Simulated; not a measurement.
Isoelectronic series with 83 electrons, all held in the configuration [Hg] 6p3, which need not be the ground one along the series. All-electron calculation, Dirac Kohn-Sham, PBE, spin-unpolarised, spherical densities, finite nucleus; open shells fill j = l - 1/2 first; Fermi nuclear charge, rms radius of each element as measured or else 0.836 A^(1/3) + 0.57 fm. Program: a radial shooting solver on a logarithmic mesh with Libxc functionals. Total energies (hartree) and orbital eigenvalues (hartree):

ion    E (hartree)     6p3/2     6p1/2
Bi     -21574.9403  -0.13635  -0.20433
At2+   -22918.5800  -0.79528  -0.93191
Fr4+   -24314.9010  -1.66322  -1.88097
Ac6+   -25766.0107  -2.69979  -3.01326
Pa8+   -27272.7535  -3.88860  -4.31418
Np10+  -28836.8542  -5.22059  -5.77663
Am12+  -30459.4795  -6.69007  -7.39701
Bk14+  -32144.8502  -8.29312  -9.17386

Timing: 8 timed runs behind this took 0.18 to 0.2 s of wall time each (median 0.19 s), on one thread (processor not recorded).
